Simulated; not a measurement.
Input (CCSD(T)/def2-TZVPPD):
A basis named .json is the Basis Set Exchange file of that set.

Input:
```yaml
crystal:
  periodic: [false, false, false]
  atoms:
    - {symbol: N, position_ang: [-0.00000000, -0.00000000, -0.79798120]}
    - {symbol: N, position_ang: [0.00000000, 0.00000000, 0.79798120]}
basis:
  gaussian:
    orbitals: def2-TZVPPD.json
total_charge: 1
magnetization: {spin_polarized: true, initial_magnetization: 3}
correlation: {method: ccsd_t, electrons: outside_noble_gas}
```

End of the output:

```
determinant -2946.53304650 eV, -108.2830922272 hartree, with singles and doubles -2952.68163165 eV, -108.5090485637 hartree
determinant -2945.32329836 eV, -108.2386348028 hartree, with singles and doubles -2952.88073349 eV, -108.5163654212 hartree
determinant -2947.50715183 eV, -108.3188899376 hartree, with singles and doubles -2954.27340256 eV, -108.5675450658 hartree
determinant -2947.14820716 eV, -108.3056989644 hartree, with singles and doubles -2954.49947541 eV, -108.5758530896 hartree
determinant -2946.84025394 eV, -108.2943818922 hartree, with singles and doubles -2954.69100030 eV, -108.5828914995 hartree
determinant -2946.63264752 eV, -108.2867524970 hartree, with singles and doubles -2954.71312370 eV, -108.5837045193 hartree
determinant -2947.50715183 eV, -108.3188899376 hartree, with singles and doubles -2954.42725552 eV, -108.5731990576 hartree
determinant -2947.14820716 eV, -108.3056989644 hartree, with singles and doubles -2954.63409053 eV, -108.5808001039 hartree
determinant -2946.84025394 eV, -108.2943818922 hartree, with singles and doubles -2954.69730358 eV, -108.5831231410 hartree
determinant -2946.63264752 eV, -108.2867524970 hartree, with singles and doubles -2954.71454396 eV, -108.5837567132 hartree
2 core orbitals not correlated
reference -2946.63264752 eV, -108.2867524970 hartree; 6, 3 occupied and 66, 69 virtual orbitals, 477 factors
second order -7.20694780 eV of doubles, -0.00000000 eV of singles
coupled cluster: 0.23 GiB planned
cycle   1  -7.57390839 eV  change   -8.7e-1 eV  update   7.3e-2
cycle   2  -8.02545847 eV  change   -4.5e-1 eV  update   3.2e-2
cycle   3  -8.06649014 eV  change   -4.1e-2 eV  update   1.1e-2
cycle   4  -8.07539637 eV  change   -8.9e-3 eV  update   5.5e-3
cycle   5  -8.08047619 eV  change   -5.1e-3 eV  update   2.7e-3
cycle   6  -8.08091475 eV  change   -4.4e-4 eV  update   1.2e-3
cycle   7  -8.08201645 eV  change   -1.1e-3 eV  update   5.4e-4
cycle   8  -8.08186866 eV  change    1.5e-4 eV  update   2.0e-4
cycle   9  -8.08185174 eV  change    1.7e-5 eV  update   7.0e-5
cycle  10  -8.08190940 eV  change   -5.8e-5 eV  update   2.6e-5
cycle  11  -8.08189881 eV  change    1.1e-5 eV  update   9.5e-6
cycle  12  -8.08189629 eV  change    2.5e-6 eV  update   3.4e-6
coupled cluster: 0.23 GiB planned
perturbative correction -0.42026840 eV, -0.0154445790 hartree
WARN: these amplitudes may be one of several solutions (largest doubles amplitude 0.11, level shift 2.91 eV)
Total energy: -2955.13481221 eV, -108.5992012866 hartree
```

This state (charge 1, quartet) is run at the relaxed geometry of the species with charge 0 and multiplicity 5.

The unrestricted Hartree–Fock reference is a saddle point in orbital space, not the lowest determinant found; of the candidates tried it gives the lowest CCSD energy. A full CI of 9 electrons in 9 orbitals finds another quartet about 0.08 eV below the state followed.

The program attaches cautions to this result: other roots.
